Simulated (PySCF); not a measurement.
Geometry:
| atom | x (Å) | y (Å) | z (Å) |
| --- | --- | --- | --- |
| In1 | 0.013 | 0.004 | -1.262 |
| C2 | 0.054 | -0.015 | 1.214 |
| N3 | 0.025 | -0.018 | 2.377 |
| C4 | -0.021 | -0.021 | 3.785 |
| H5 | 0.483 | 0.874 | 4.176 |
| H6 | 0.481 | -0.919 | 4.172 |
| H7 | -1.068 | -0.021 | 4.121 |
| C8 | 2.179 | 0.015 | -1.561 |
| H9 | 2.411 | -0.048 | -2.636 |
| H10 | 2.654 | -0.846 | -1.066 |
| H11 | 2.633 | 0.939 | -1.172 |
| C12 | -1.090 | 1.882 | -1.458 |
| H13 | -1.164 | 2.168 | -2.519 |
| H14 | -0.581 | 2.702 | -0.927 |
| H15 | -2.114 | 1.791 | -1.063 |
| C16 | -1.089 | -1.872 | -1.486 |
| H17 | -2.058 | -1.827 | -0.966 |
| H18 | -0.519 | -2.727 | -1.091 |
| H19 | -1.290 | -2.068 | -2.551 |

Geometry: PBE0-D3(BJ)/def2-SVP; GIAO shifts from PySCF, gas phase, scalar relativity only through the core potential, averaged over equivalent atoms.

At PBE0/pcSseg-1 (def2-TZVP on In) (212 basis functions, 2.7 min wall time (2.1 min CPU) on 1 thread of an Intel Xeon, shared host):
```json
{"atoms": "C2", "δ (ppm)": "164.7"}
{"atoms": "C4", "δ (ppm)": "25.8"}
{"atoms": "C8/C12/C16", "δ (ppm)": "-12.5"}
{"atoms": "N3", "δ (ppm)": "182.9"}
{"atoms": "H5/H6/H7", "δ (ppm)": "3.24"}
{"atoms": "H9/H10/H11/H13/H14/H15/H17/H18/H19", "δ (ppm)": "-0.46"}
```

Scale: $^{13}$C (σ = 184.41 ppm) and $^{1}$H (σ = 31.27 ppm) vs TMS; $^{15}$N (σ = 265.67 ppm) against NH3 (reference shieldings calculated alike).

**Question.** Estimate the result of repeating the calculation with KT2/pcSseg-1 (def2-TZVP on In).

**Answer.** 
| atoms | δ at KT2/pcSseg-1 (def2-TZVP on In) | change |
| --- | --- | --- |
| C2 | 148.5 | -16.2 |
| C4 | 26.5 | +0.7 |
| C8/C12/C16 | -10.5 | +2.0 |
| N3 | 171.4 | -11.5 |
| H5/H6/H7 | 3.33 | +0.09 |
| H9/H10/H11/H13/H14/H15/H17/H18/H19 | -0.37 | +0.09 |

References, each an isolated molecule treated in the same way: $^{13}$C (183.22 ppm) and $^{1}$H (31.18 ppm) vs TMS; NH3 for $^{15}$N (264.30 ppm).

The largest change is at C2 (carbon bonded to In, N). Cost: 212 basis functions, 3.5 min wall time (2.5 min CPU) on 1 thread of an Intel Xeon, shared host. The order of the carbon signals is the same at both levels.

In is described by an effective core potential, so it has no shielding of its own here; spin–orbit effects on the atoms bonded to it, which can be large, are absent, and the values of these neighbours are rough. Experimental scales use liquid or dissolved standards, which lie at an offset from isolated NH3 (liquid NH3: subtract about 20 ppm). Unscaled 15N shifts of sp2 nitrogen come out 20 to 40 ppm too high even then.
